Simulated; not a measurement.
Isolated molecules relaxed with PBE0-D4/def2-TZVP; ΔE leaves out vibrations. CBS: MP2 limit from def2 TZ/QZ plus the TZ coupled-cluster correction, frozen cores. This one scheme is used for every species. DFT in def2-TZVPP. def2 core potentials past Kr. For Te outer-core shells are correlated without core-valence functions, which leaves a few kJ/mol of doubt a bond.

`CC(F)[TeH]` + HCl → `FC(Cl)[TeH]` + CH₄  (substitution at a C–C bond)

```tsv
level	ΔE (kcal/mol)
revPBE-D4	5.2
CAM-B3LYP-D4	7.3
PBE0	6.8
BHLYP	7.7
```

Problem. What does CCSD(T)/CBS give? (Estimate.)

Solution. The program gave: +7.9 kcal/mol. The listed levels differ from it by -2.7, -0.6, -1.1, -0.2 kcal/mol.

Problem. What do rigid-rotor, harmonic-oscillator terms from PBE0-D4/def2-TZVP frequencies (298.15 K, 1 bar) make of the CCSD(T)/CBS value? (An estimate is asked.)

Solution. The program gave: ΔZPE = +0.5 kcal/mol, ΔH = +8.4 kcal/mol, ΔS = -4 J/(mol·K), ΔG = +8.7 kcal/mol.

Largest T1 diagnostic among the species: 0.011.

At CCSD(T), def2-SVP lies +2.1 kcal/mol from the extrapolated value and def2-TZVPP +0.6 kcal/mol. From r2SCAN to r2SCAN0 (25 % exact exchange), in def2-TZVPP and without D4, ΔE moves by +1.2 kcal/mol. Leaving LDA and LC-ωPBE aside and taking each functional with its dispersion term where it has one, the values, not all of them listed here, spread over 3.1 kcal/mol, from BLYP-D4 to PBE-QIDH. LDA lies +1.6 kcal/mol from PBE without D4.

CCSD(T)/CBS has its own doubt, a few kJ/mol and more with outer-core shells, so smaller differences from it don't rank the levels.

Wall-clock times of runs on species here (2 to 9 atoms): revPBE-D4/def2-TZVPP single point (4 runs), 0.2 to 2.4 s each; PBE-D4/def2-TZVPP single point (4 runs), 0.25 to 3 s each; LC-wPBE/def2-TZVPP single point (2 runs), 2.5 to 3 s each; CCSD(T)/def2-TZVPP single point (4 runs), 0.25 s to 2.1 min each. They ran on 2 to 4 threads of Arm Neoverse V1 or virtual AMD Turin (where recorded). Some hosts were shared, and the program was a development build.
